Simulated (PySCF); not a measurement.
C6H12SSi2.
InChI=1S/C6H12SSi2/c1-6(2)9(7-3)5-4-8/h9H,1H2,2-3,8H3/t9-/m1/s1

Torsions of this conformer, `[CH2:1]=[C:2]([CH3:3])[Si@@H:4]([C:5]#[C:6][SiH3:7])[S:8][CH3:9]`: C1–C2–Si4–C5 -4°, C2–Si4–S8–C9 -60°.

The closed-shell ground state was solved at several levels (PySCF, density fitting, gas phase, non-relativistic). The structure is a single PBE0-D3(BJ)/def2-SVP conformer in the gas phase; no vibrational or solvent corrections.

```
              level  basis functions  HOMO (eV)  LUMO (eV)  gap (eV)  dipole (D)
      PBE0/pcSseg-1              234      -6.93      -0.96      5.97        2.02
CAM-B3LYP/def2-SVPD              291      -8.20       0.13      8.33        1.85
```

What might B3LYP/pcSseg-1 (234 basis functions) give for the same quantities?

HOMO -6.67 eV, LUMO -1.10 eV, gap 5.57 eV, dipole 1.90 D.

Over all these levels, which gives the widest orbital gap and which the narrowest?

CAM-B3LYP/def2-SVPD (range-separated hybrid) has the widest, 8.33 eV, and B3LYP/pcSseg-1 (global hybrid, 20 % exact exchange) the narrowest, 5.57 eV. Functional and basis both differ between the two, so the spread mixes both effects.

How far do the dipole and the HOMO energy spread over the levels?

The dipole runs from 1.85 to 2.02 D (mean 1.92 D) and the HOMO from -8.20 to -6.67 eV.

Wall times with 21 atoms in the input: B3LYP/pcSseg-1 NMR shielding, 83 s; PBE0/pcSseg-1 NMR shielding, 99 s; TDDFT CAM-B3LYP/def2-SVPD, 19 min. They ran on one thread of Arm Neoverse N1. The times give a sense of scale, and aren't a controlled comparison. The hosts were shared, so the times are rough.
